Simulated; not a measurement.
Reactions of ClF2GeHO (`[OH][Ge]([F])([F])[Cl]`).

Isolated molecules relaxed with PBE0-D4/def2-TZVP; ΔE leaves out vibrations. CCSD(T)/CBS adds triple-zeta CCSD(T) − MP2 to the extrapolated MP2 energy (def2 sets, frozen cores). This one scheme is used for every species. Open shells (•) are unrestricted, without spin–orbit coupling. Elements past krypton have def2 core potentials. For Ge, In, Sb outer-core shells are correlated without core-valence functions, which leaves a few kJ/mol of doubt a bond. Scalar relativity is left out up to krypton. One conformer a species, not always the lowest.

```json
{"reaction": "`[OH][Ge]([F])([F])[Cl]` + `O[Si@H](F)C[Si@H](O)F` → `[F][Ge]([F])([F])[Cl]` + `O[SiH](O)C[SiH](O)F`", "CCSD(T)/CBS(def2) (eV)": "?"}
{"reaction": "`[OH][Ge]([F])([F])[Cl]` + HCl → `[F][Ge]([F])([Cl])[Cl]` + H₂O", "CCSD(T)/CBS(def2) (eV)": "-0.26"}
{"reaction": "`[OH][Ge]([F])([F])[Cl]` + `C#C[SiH2]S[SiH3]` → `C#[C][Ge]([F])([F])[Cl]` + `O[SiH2]S[SiH3]`", "CCSD(T)/CBS(def2) (eV)": "-0.38"}
{"reaction": "`[OH][Ge]([F])([F])[Cl]` + `[SiH3]C[SiH2][SbH2]` → `[OH][Ge]([F])([F])[SiH3]` + `ClC[SiH2][SbH2]`", "CCSD(T)/CBS(def2) (eV)": "1.21"}
{"reaction": "`[OH][Ge]([F])([F])[Cl]` + `[F][In]([Cl])[GeH3]` → `[OH][Ge]([F])([Cl])[GeH3]` + `[F][In]([F])[Cl]`", "CCSD(T)/CBS(def2) (eV)": "0.55"}
{"reaction": "`[OH][Ge]([F])([F])[Cl]` → `[F][Ge]([F])[Cl]`• + `[OH]`•", "CCSD(T)/CBS(def2) (eV)": "4.86"}
{"reaction": "`[OH][Ge]([F])([F])[Cl]` + `OCCCS` → `[OH][Ge]([OH])([F])[Cl]` + `FCCCS`", "CCSD(T)/CBS(def2) (eV)": "?"}
{"reaction": "`[OH][Ge]([F])([F])[Cl]` + H₂O → `[OH][Ge]([OH])([F])[F]` + HCl", "CCSD(T)/CBS(def2) (eV)": "0.26"}
{"reaction": "`[OH][Ge]([F])([F])[Cl]` + H₂O → `[OH][Ge]([OH])([F])[Cl]` + H–F", "CCSD(T)/CBS(def2) (eV)": "0.17"}
{"reaction": "`[OH][Ge]([F])([F])[Cl]` + CH₃OH → `C[O][Ge]([OH])([F])[Cl]` + H–F", "CCSD(T)/CBS(def2) (eV)": "?"}
```

Question: Fill in the missing values. (Estimate.)

Answer: The calculation gave: `[OH][Ge]([F])([F])[Cl]` + `O[Si@H](F)C[Si@H](O)F` → `[F][Ge]([F])([F])[Cl]` + `O[SiH](O)C[SiH](O)F`: +0.24 eV; `[OH][Ge]([F])([F])[Cl]` + `OCCCS` → `[OH][Ge]([OH])([F])[Cl]` + `FCCCS`: +0.08 eV; `[OH][Ge]([F])([F])[Cl]` + CH₃OH → `C[O][Ge]([OH])([F])[Cl]` + H–F: +0.11 eV.

Largest T1 diagnostic: 0.016, for `[F][In]([F])[Cl]`.

Wall times of runs on species here (2 to 14 atoms): PBE0-D4/def2-TZVP relaxation (25 runs), 0.65 s to 2.4 min each on 2 to 4 threads, plus one NVIDIA H100 GPU for 5 of the runs; PBE0-D4/def2-TZVP vibrational analysis (17 runs), 0.8 s to 4.7 min each on 2 to 4 threads, plus one NVIDIA H100 GPU for one of the runs. They ran on various AMD EPYC, Arm Neoverse and Intel Xeon processors (where recorded). Some hosts and some GPUs were shared with other jobs. The program was a development build.
